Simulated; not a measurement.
Reactions of `FB[SiH2]Cl`.

Program: an electronic-structure code. Geometries: PBE0-D4/def2-TZVP. ΔE: electronic, gas phase. CCSD(T)/CBS adds triple-zeta CCSD(T) − MP2 to the extrapolated MP2 energy (def2 sets, frozen cores). This one scheme is used for every species, atoms too. Functionals use def2-TZVPP. No spin–orbit coupling; open shells (•) take unrestricted orbitals. Spin–orbit coupling would lower the free atoms: a little for B, Cl, F, Si. For As, Br, Ge outer-core shells are correlated without core-valence functions, so the limit isn't a true one: a few kJ/mol of doubt a bond, and 10 to 20 or more in all where bonds break to atoms. Scalar relativity is left out up to krypton. Each species was taken in one conformer, which may not be the lowest.

```
                                                                         reaction  CCSD(T)/CBS(def2) (eV)
                                           `FB[SiH2]Cl` + H₂S → `FB[SiH2]S` + HCl                    0.38
            `FB[SiH2]Cl` + `[F][Al]([F])[Br]` → `Cl[SiH2]BBr` + `[F][Al]([F])[F]`                    0.18
                                        `FB[SiH2]Cl` → B• + Cl• + F• + 3 H• + Si•                       ?
                            `FB[SiH2]Cl` + acetic acid → `CC(=O)OBF` + `[SiH3]Cl`                       ?
                                           `FB[SiH2]Cl` + NH₃ → `N[SiH2]BF` + HCl                       ?
                                             `FB[SiH2]Cl` + H₂ → `FB[SiH3]` + HCl                    0.74
                                  `FB[SiH2]Cl` + arsine → `FB[AsH2]` + `[SiH3]Cl`                   -0.45
                                  `FB[SiH2]Cl` + `N=C=O` → `O=C=NBF` + `[SiH3]Cl`                   -1.51
`FB[SiH2]Cl` + `[SiH3][SiH2][NH][GeH3]` → `Cl[SiH2][NH][GeH3]` + `FB[SiH2][SiH3]`                   -0.37
                                     `FB[SiH2]Cl` + SiH₄ → `FB[SiH2][SiH3]` + HCl                    0.87
```

Problem. Fill in the missing values. (Estimate.)

Solution. Computed: `FB[SiH2]Cl` → B• + Cl• + F• + 3 H• + Si•: +24.39 eV; `FB[SiH2]Cl` + acetic acid → `CC(=O)OBF` + `[SiH3]Cl`: -1.50 eV; `FB[SiH2]Cl` + NH₃ → `N[SiH2]BF` + HCl: +0.56 eV.

Largest T1 diagnostic: 0.018, for `N=C=O`.

Wall-clock times of runs on species here (2 to 13 atoms): PBE0-D4/def2-TZVPP single point (22 runs), 0.05 to 5.5 s each on 2 to 4 threads; CCSD(T)/def2-TZVPP single point (22 runs), 0.1 s to 2.8 min each on 2 to 4 threads, plus one NVIDIA H100 GPU for one of the runs; PBE0-D4/def2-TZVP relaxation (22 runs), 0.15 to 48 s each on 2 to 4 threads; PBE0-D4/def2-TZVP vibrational analysis (21 runs), 0.15 s to 2.8 min each on 2 to 4 threads. They ran on various AMD EPYC, Arm Neoverse and Intel Xeon processors (where recorded). Some hosts and some GPUs were shared, so the times are rough. The program was a development build.
